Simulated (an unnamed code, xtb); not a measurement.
# Ranking isomers of C2NSi−

5 gas-phase structures of C2NSi−, found in a search over its isomers (lower ones may exist). Each was relaxed with GFN2-xTB:

A. the triplet with the links of `[C-]#CN=[Si]`
B. `[C-]#C[Si]#N`, a singlet
C. `[C-]#CN=[Si]`, a singlet
D. a singlet given by its coordinates
E. a singlet given by its coordinates

D (Å):

```xyz
4

C    -2.7894   -0.8534    1.3830
C    -1.9448    0.0997    1.0549
N    -3.5534   -1.7163    1.6723
Si   -0.8524    1.3409    0.6359
```

Close contacts (Å): C1–C2 1.32, C1–N3 1.19, C2–Si4 1.71.

E (Å):

```yaml
atoms:
  - { symbol: C, position_ang: [-3.2562, -1.9499, 1.6243] }
  - { symbol: C, position_ang: [-2.0463, 0.1496, 1.0579] }
  - { symbol: N, position_ang: [-2.6705, -0.9362, 1.3492] }
  - { symbol: Si, position_ang: [-1.1943, 1.5527, 0.6359] }
```

Close contacts (Å): C1–N3 1.20, C2–N3 1.29, C2–Si4 1.69.

Problem. Which do you expect lowest at r2SCAN-D4/def2-SVPD, and how would the others follow?

Solution. Calculated order at r2SCAN-D4/def2-SVPD: D (0.000), E (1.244), C (1.562), B (2.959), A (3.095) eV.

Energies above the lowest of each column, in eV; the last columns are at B3LYP-D3(BJ)/def2-SVPD geometries and were run for some of them only (a dash: not run or not comparable):

```json
{"structure": "D", "GFN2-xTB": "0.007", "HF/STO-3G": "0.000", "r2SCAN-D4/def2-SVPD": "0.000", "B3LYP-D3(BJ)/def2-SVPD": "0.000", "CCSD(T)/def2-TZVPPD": "0.000"}
{"structure": "E", "GFN2-xTB": "1.635", "HF/STO-3G": "1.609", "r2SCAN-D4/def2-SVPD": "1.244", "B3LYP-D3(BJ)/def2-SVPD": "1.305", "CCSD(T)/def2-TZVPPD": "1.341"}
{"structure": "C", "GFN2-xTB": "0.673", "HF/STO-3G": "1.109", "r2SCAN-D4/def2-SVPD": "1.562", "B3LYP-D3(BJ)/def2-SVPD": "1.607", "CCSD(T)/def2-TZVPPD": "1.669"}
{"structure": "B", "GFN2-xTB": "0.000", "HF/STO-3G": "3.348", "r2SCAN-D4/def2-SVPD": "2.959", "B3LYP-D3(BJ)/def2-SVPD": "–", "CCSD(T)/def2-TZVPPD": "–"}
{"structure": "A", "GFN2-xTB": "–", "HF/STO-3G": "2.189", "r2SCAN-D4/def2-SVPD": "3.095", "B3LYP-D3(BJ)/def2-SVPD": "–", "CCSD(T)/def2-TZVPPD": "–"}
```

Every level run on D puts it lowest or level with the lowest. Frequencies (B3LYP-D3(BJ)/def2-SVPD) were run for C, D, E alone. GFN2-xTB has no spin polarisation and isn't compared across spin states. Open shells are spin-unrestricted, some with notable spin contamination. Large T1 diagnostics make some coupled-cluster values less sure.

Over these structures GFN2-xTB departs from r2SCAN-D4/def2-SVPD by 1.062 eV on average once a common shift is removed. The r2SCAN-D4/def2-SVPD energy: about 1.2 s on a shared host (unnamed code).

Hardware for the timed runs behind this: 2 threads of Arm Neoverse V1. The machines were shared, and the unnamed code was a development build.
